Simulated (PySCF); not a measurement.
Members of one series of related molecules.

All values: PBE0/pcSseg-1 (PySCF) at GFN2-xTB geometries, gas phase, one conformer each.

Task: Rank by dipole moment, lowest first.
A. `[CH:1]#[C:2]/[C:3]([F:4])=[CH:5]/[C@H:6]([CH3:7])[CH:8]([CH3:9])[CH3:10]` with C3–C5–C6–C7 -130°, C5–C6–C8–C9 59°
B. `[CH:1]#[C:2]/[C:3]([F:4])=[CH:5]/[C@H:6]([CH3:7])[C:8](=[CH2:9])[CH3:10]` with C3–C5–C6–C7 -121°, C5–C6–C8–C9 103°
C. `[CH:1]#[C:2]/[C:3]([F:4])=[CH:5]\[CH2:6][CH3:7]` with C3–C5–C6–C7 116°

Result: B (1.20 D), A (1.56 D), C (2.12 D).

All values together:

```json
{"SMILES": "C#C/C(F)=C\\CC", "change": "parent", "formula": "C6H7F", "μ (D)": "2.12", "HOMO (eV)": "-7.02", "LUMO (eV)": "-0.87", "lowest IAO charge (e)": "-0.414 (C)", "highest IAO charge (e)": "+0.257 (C)", "lowest Hirshfeld charge (e)": "-0.114 (C)", "highest Hirshfeld charge (e)": "+0.100 (H)"}
{"SMILES": "C#C/C(F)=C/[C@H](C)C(=C)C", "change": "H on C replaced by isopropenyl", "formula": "C9H11F", "μ (D)": "1.20", "HOMO (eV)": "-7.01", "LUMO (eV)": "-0.94", "lowest IAO charge (e)": "-0.424 (C)", "highest IAO charge (e)": "+0.253 (C)", "lowest Hirshfeld charge (e)": "-0.120 (C)", "highest Hirshfeld charge (e)": "+0.099 (H)"}
{"SMILES": "C#C/C(F)=C/[C@H](C)C(C)C", "change": "H on C replaced by iPr", "formula": "C9H13F", "μ (D)": "1.56", "HOMO (eV)": "-6.97", "LUMO (eV)": "-0.82", "lowest IAO charge (e)": "-0.421 (C)", "highest IAO charge (e)": "+0.257 (C)", "lowest Hirshfeld charge (e)": "-0.123 (C)", "highest Hirshfeld charge (e)": "+0.098 (H)"}
{"SMILES": "C#C/C(F)=C/[C@H](C)CC=C", "change": "H on C replaced by allyl", "formula": "C9H11F", "μ (D)": "1.53", "HOMO (eV)": "-6.96", "LUMO (eV)": "-0.76", "lowest IAO charge (e)": "-0.414 (C)", "highest IAO charge (e)": "+0.259 (C)", "lowest Hirshfeld charge (e)": "-0.115 (C)", "highest Hirshfeld charge (e)": "+0.098 (H)"}
```

Conformers: `[CH:1]#[C:2]/[C:3]([F:4])=[CH:5]\[CH2:6][CH3:7]` with C3–C5–C6–C7 116°; `[CH:1]#[C:2]/[C:3]([F:4])=[CH:5]/[C@H:6]([CH3:7])[C:8](=[CH2:9])[CH3:10]` with C3–C5–C6–C7 -121°, C5–C6–C8–C9 103°; `[CH:1]#[C:2]/[C:3]([F:4])=[CH:5]/[C@H:6]([CH3:7])[CH:8]([CH3:9])[CH3:10]` with C3–C5–C6–C7 -130°, C5–C6–C8–C9 59°; `[CH:1]#[C:2]/[C:3]([F:4])=[CH:5]/[C@H:6]([CH3:7])[CH2:8][CH:9]=[CH2:10]` with C3–C5–C6–C7 -124°, C5–C6–C8–C9 -60°, C6–C8–C9–C10 119°.

Task: Give the shifts from the parent, `C#C/C(F)=C\CC`.

Result: 
```tsv
SMILES	change in μ (D)	change in HOMO (eV)	change in LUMO (eV)
C#C/C(F)=C/[C@H](C)C(=C)C	-0.92	+0.01	-0.07
C#C/C(F)=C/[C@H](C)C(C)C	-0.56	+0.05	+0.05
C#C/C(F)=C/[C@H](C)CC=C	-0.59	+0.06	+0.11
```

Run times: 4 timed runs behind this (PBE0/pcSseg-1 NMR shielding; inputs of 14 to 23 atoms) took 34 s to 1.7 min of wall time each, on one thread of Arm Neoverse N1 or Arm Neoverse V2. The hosts were shared with other jobs.
